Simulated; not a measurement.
A nudged elastic band was laid between two geometries of CH₆AlB₂Cl (11 atoms, charge 0, multiplicity 1).

Method: RKS PBE-D4/6-31G.

```yaml
movable_images: 7
climbing_image: yes
spring: 5.0 eV/Å²
optimiser: quadratic models (default)
start_path: IDPP
force_threshold: 0.05 eV/Å
iteration_limit: 60
end_points: relaxed
```

Image 0:

```xyz
11
Properties=species:S:1:pos:R:3
B 0.103 2.393 1.608
Al -0.315 0.384 1.038
Cl -2.122 -0.369 2.170
B 0.486 -1.116 -0.271
C 0.058 -1.340 -1.761
H 0.839 2.657 2.529
H -0.388 3.338 1.036
H 1.365 -1.828 0.170
H 0.880 -0.902 -2.375
H -0.878 -0.861 -2.087
H 0.037 -2.412 -2.037
```

Image 8:

```xyz
11
Properties=species:S:1:pos:R:3
B -0.523 2.726 0.918
Al -0.784 0.672 0.416
Cl -2.411 -0.231 1.704
B 0.027 -0.763 -0.957
C 1.107 -1.838 -0.597
H 0.253 3.087 1.771
H -1.151 3.601 0.368
H -0.449 -0.798 -2.073
H 0.513 -2.759 -0.379
H 1.724 -1.646 0.297
H 1.759 -2.109 -1.448
```

(1) Which bonds break or form, and what moves?

(2) Give the energies along the band, and the barrier.

(3) What is the geometry of the highest image?

(4) What are the harmonic wavenumbers there?

Answers

(1) No bond is made or broken. The dihedral Cl3–Al2–B4–H8 goes from -92 to 94°.

(2) It converged. The highest image is number 4 of 0 to 8, 0.097 eV above the first end and 0.103 eV above the last; the last end lies 0.006 eV below the first. A vibrational analysis at the climbing image gives one clearly imaginary mode, 62i cm⁻¹: a first-order saddle point. Limits of this set-up: no polarisation functions.

| image | path coordinate (Å) | energy (eV) | dihedral Cl3–Al2–B4–H8 (°) |
| --- | --- | --- | --- |
| 0 | 0.00 | 0.000 | -92 |
| 1 | 0.93 | 0.009 | -76 |
| 2 | 1.86 | 0.041 | -52 |
| 3 | 2.79 | 0.080 | -27 |
| 4 | 3.72 | 0.097 | 0 |
| 5 | 4.64 | 0.079 | 28 |
| 6 | 5.57 | 0.039 | 54 |
| 7 | 6.50 | 0.006 | 75 |
| 8 | 7.42 | -0.006 | 94 |

(3) 
```xyz
11
Properties=species:S:1:pos:R:3
B -0.817 2.267 1.160
Al -0.451 0.170 1.184
Cl -0.963 -0.626 3.231
B 0.262 -1.327 -0.227
C 0.746 -1.008 -1.679
H 0.031 3.073 1.467
H -1.889 2.732 0.847
H 0.334 -2.472 0.162
H 1.861 -1.044 -1.628
H 0.476 -0.022 -2.091
H 0.476 -1.800 -2.405
```

(4) 62i, 68, 76, 98, 139, 195, 233, 396, 479, 500, 567, 598, 770, 806, 830, 1033, 1090, 1128, 1324, 1429, 1470, 2519, 2541, 2604, 2911, 3006, 3072 cm⁻¹.

Run time: 4 min on 1 thread of Arm Neoverse V2, on a shared host, peak memory 0.24 GiB.
